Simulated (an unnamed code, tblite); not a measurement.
Removing and adding an electron: `COc1ccc(-c2cc3sc(-c4cc5sc(-c6cc7sc(-c8cc9sc(-c%10cc%11sc(-c%12cc%13sc(-c%14ccc(C(F)=C(F)F)cc%14)cc%13s%12)cc%11s%10)cc9s8)cc7s6)cc5s4)cc3s2)cc1`. Charge 0, multiplicity 1. Geometry: PBE-D4/def2-SVP. The unnamed code, gas phase; energy differences of separate SCF runs; the oxidised species was run as a doublet alone; the reduced species was run as a doublet alone.

Cartesian coordinates in Å:
```
C 20.672 3.358 11.676
O 19.423 3.059 12.271
C 18.347 2.877 11.461
C 18.379 2.953 10.052
C 17.205 2.754 9.315
C 15.972 2.466 9.942
C 14.758 2.254 9.156
C 14.640 2.012 7.787
C 13.288 1.865 7.390
S 12.475 1.551 5.882
C 10.893 1.586 6.677
C 9.697 1.376 5.904
C 9.578 1.108 4.537
C 8.226 0.965 4.146
S 7.405 0.638 2.645
C 5.825 0.710 3.443
C 4.624 0.512 2.677
C 4.492 0.229 1.314
C 3.135 0.115 0.931
S 2.298 -0.206 -0.562
C 0.725 -0.077 0.240
C -0.486 -0.247 -0.516
C -0.637 -0.518 -1.880
C -1.999 -0.607 -2.249
S -2.858 -0.915 -3.732
C -4.420 -0.751 -2.915
C -5.651 -0.908 -3.647
C -6.938 -1.068 -3.124
C -7.906 -1.184 -4.147
S -9.633 -1.406 -4.185
C -9.636 -1.424 -5.956
C -10.878 -1.594 -6.662
C -12.152 -1.818 -6.134
C -13.129 -1.933 -7.151
S -14.846 -2.206 -7.186
C -14.872 -2.147 -8.955
C -16.129 -2.316 -9.673
C -17.310 -2.747 -9.018
C -18.515 -2.904 -9.701
C -18.598 -2.639 -11.091
C -19.821 -2.776 -11.875
F -19.715 -2.494 -13.196
C -21.063 -3.144 -11.465
F -22.103 -3.229 -12.275
F -21.378 -3.459 -10.215
C -17.420 -2.213 -11.754
C -16.221 -2.053 -11.063
C -13.598 -1.921 -9.478
C -12.621 -1.802 -8.462
S -10.901 -1.526 -8.432
C -8.350 -1.261 -6.479
C -7.381 -1.126 -5.457
S -5.655 -0.902 -5.417
C -4.267 -0.483 -1.551
C -2.906 -0.408 -1.183
S -2.051 -0.105 0.303
C 0.860 0.198 1.605
C 2.216 0.306 1.986
S 3.050 0.633 3.479
C 5.946 0.976 4.810
C 7.297 1.119 5.199
S 8.117 1.449 6.700
C 11.007 1.832 8.048
C 12.357 1.988 8.442
S 13.175 2.303 9.946
C 15.965 2.390 11.359
C 17.122 2.594 12.106
H 20.636 4.301 11.086
H 21.393 3.481 12.505
H 21.023 2.535 11.011
H 19.312 3.179 9.519
H 17.252 2.845 8.220
H 15.504 1.924 7.116
H 10.444 1.023 3.867
H 5.353 0.114 0.642
H 0.214 -0.641 -2.562
H -7.146 -1.117 -2.047
H -12.347 -1.896 -5.056
H -17.281 -2.976 -7.941
H -19.399 -3.242 -9.145
H -17.461 -1.997 -12.830
H -15.336 -1.701 -11.613
H -13.391 -1.864 -10.554
H -8.140 -1.250 -7.557
H -5.116 -0.329 -0.873
H 0.001 0.316 2.278
H 5.082 1.060 5.481
H 10.140 1.891 8.720
H 15.027 2.152 11.886
H 17.112 2.533 13.204
```

The xTB rows come from tblite. Single mean-field runs in def2-SVP are fitted with def2-universal-jkfit.

| level | −HOMO (eV) | vertical IE (eV) | −LUMO (eV) | vertical EA (eV) | HOMO–LUMO gap (eV) | IE − EA (eV) |
| --- | --- | --- | --- | --- | --- | --- |
| GFN1-xTB | 10.14 | 11.15 | 8.93 | 7.96 | 1.21 | 3.19 |
| GFN2-xTB | 9.71 | 10.68 | 8.52 | 7.59 | 1.19 | 3.09 |

(1) Estimate the rows for PBE-D4/def2-SVP, PBE0-D4/def2-SVP.

## Answers

(1) 
```
           level  −HOMO (eV)  vertical IE (eV)  −LUMO (eV)  vertical EA (eV)  HOMO–LUMO gap (eV)  IE − EA (eV)
 PBE-D4/def2-SVP        4.34              5.32        3.05              2.17                1.29          3.15
PBE0-D4/def2-SVP        5.07              5.77        2.66              2.04                2.41          3.73
```

 Raw xTB energy differences between charge states are shifted by several eV; the methods need an empirical correction for them. Sets without diffuse functions give affinities that are too small.

Wall time of the runs with 90 atoms in the input: PBE-D4/def2-SVP single point in the unnamed code (3 runs), 7 to 11 s each on one NVIDIA H100 GPU, with 11 threads; PBE0-D4/def2-SVP single point in the unnamed code (3 runs), 15 to 26 s each on one NVIDIA H100 GPU, with 11 threads. They ran on 11 threads of AMD EPYC 7R13, plus one NVIDIA H100 GPU. Each time covers all that its run computed. The hosts were shared, and the unnamed code was a development build.
